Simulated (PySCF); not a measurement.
How methods differ on the ionisation energy of Po⁴⁸⁺

Po⁴⁸⁺ [Kr] → Po⁴⁹⁺ [Ar] 3d10 4s2 4p5 [4p1/2^2 4p3/2^3, M_J = 3/2], as a difference of total energies. Computed with PySCF 2.14 in an even-tempered Gaussian basis (16 s from 6.8 bohr⁻², ratio 2.8; 14 p from 8.9 bohr⁻², ratio 2.8; 8 d from 16 bohr⁻², ratio 2.8; 4 f from 42 bohr⁻², ratio 3), with the two-component X2C-1e Hamiltonian. Correlated levels: [Ne] frozen; the 78 highest virtual spinors dropped. "Screened" scales the spin-orbit matrix elements by Boettger's factors to mimic the two-electron term; Breit and QED terms are absent.

Question: Order these methods by the ionisation energy they give, lowest first.
A. GMP2 (spin-free)
B. GMP2 (screened spin-orbit)
C. GHF (screened spin-orbit)
D. GHF (spin-free)

Answer: C (2732.4 eV), B (2733.8 eV), D (2785.2 eV), A (2786.5 eV).

Breit and QED terms and the two-electron picture change are absent.

The spin-free rows lack the spin-orbit shift.

For comparison: 2740 ± 4 eV (theoretical estimate listed by NIST; NIST Atomic Spectra Database, ionization energies).
